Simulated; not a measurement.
Calculated with an electronic-structure code (gas phase, PBE0-D4/def2-TZVP geometries, no zero-point term in ΔE). CCSD(T)/CBS adds triple-zeta CCSD(T) − MP2 to the extrapolated MP2 energy (def2 sets, frozen cores). Functionals use def2-TZVPP. HSE06 is defined as in plane-wave codes. For Ga, Ge outer-core shells are correlated without core-valence functions, which leaves a few kJ/mol of doubt a bond. Scalar relativity is left out up to krypton. One conformer a species, not always the lowest.

Reaction (substitution at a C–B bond): `C[B](C)[GeH3]` + `O[CH2][GaH2]` → `CO[CH2][GaH2]` + `C[BH][GeH3]`

`C[B](C)[GeH3]`:

```xyz
13

C    -1.021    1.007    0.886
B    -0.208   -0.026    0.050
C    -0.864   -1.340   -0.472
Ge    1.793    0.332   -0.389
H    -0.445    1.530    1.654
H    -1.316    1.788    0.166
H    -1.946    0.615    1.317
H    -1.953   -1.284   -0.568
H    -0.667   -2.083    0.319
H    -0.433   -1.756   -1.385
H     2.021    0.420   -1.914
H     2.358    1.627    0.230
H     2.683   -0.830    0.105
```

`O[CH2][GaH2]`:

Cartesian coordinates in Å:
```
O -1.350 0.429 0.359
C -0.113 -0.223 0.661
Ga 0.862 0.067 -1.054
H -1.939 0.364 1.115
H -0.265 -1.285 0.888
H 0.386 0.244 1.518
H 0.710 -0.970 -2.225
H 1.709 1.374 -1.262
```

`CO[CH2][GaH2]`:

```xyz
11

C     1.168   -1.084   -0.875
O     0.389   -0.569    0.172
C    -0.373    0.567   -0.209
Ga   -1.292    0.951    1.517
H     1.715   -1.946   -0.491
H     0.539   -1.402   -1.718
H     1.885   -0.335   -1.239
H    -1.058    0.317   -1.031
H     0.284    1.378   -0.553
H    -0.571    1.831    2.600
H    -2.684    0.292    1.828
```

`C[BH][GeH3]`:

Cartesian coordinates in Å:
```
C 1.582 0.190 0.117
B 0.310 -0.513 -0.416
Ge -1.609 0.101 0.041
H 2.459 0.096 -0.528
H 1.823 -0.392 1.025
H 1.459 1.223 0.444
H 0.423 -1.499 -1.090
H -2.308 0.596 -1.244
H -1.667 1.254 1.063
H -2.472 -1.054 0.588
```

```
        species  HSE06 energy (Eh)
`C[B](C)[GeH3]`        -2183.10024
 `O[CH2][GaH2]`        -2040.80466
`CO[CH2][GaH2]`        -2080.06803
  `C[BH][GeH3]`        -2143.80336
```

Q: Work out ΔE.

A: ΔE = (-2080.06803) + (-2143.80336) − (-2183.10024) − (-2040.80466) = 0.03351 Eh = +21.0 kcal/mol. CCSD(T)/CBS gives +21.1 kcal/mol.

Largest T1 diagnostic among the species: 0.012.

In def2-TZVPP, CCSD(T) changes the Hartree–Fock value by +3.1 kcal/mol (the triples alone add +0.2 kcal/mol) and MP2 changes it by +4.4 kcal/mol. Leaving LDA and LC-ωPBE aside and taking each functional with its dispersion term where it has one, the values, not all of them listed here, spread over 1.9 kcal/mol, from BLYP-D4 to r2SCAN0-D4. At CCSD(T), def2-SVP lies −3.6 kcal/mol from the extrapolated value and def2-TZVPP −0.9 kcal/mol.

Wall-clock times of runs on species here (8 to 13 atoms): BLYP-D4/def2-TZVPP single point (4 runs), 1.2 to 2.8 s each; LC-wPBE/def2-TZVPP single point (2 runs), 1.8 to 2.7 s each; r2SCAN0-D4/def2-TZVPP single point (4 runs), 2.8 to 7 s each; CCSD(T)/def2-SVP single point (4 runs), 2.4 to 9 s each; CCSD(T)/def2-TZVPP single point (4 runs), 33 s to 2.7 min each; PBE0-D4/def2-TZVP vibrational analysis (4 runs), 64 s to 2.8 min each. They ran on 2 to 4 threads of Arm Neoverse V1 or Intel Xeon Platinum 8488C (where recorded). Some hosts were shared with other jobs. The program was a development build.
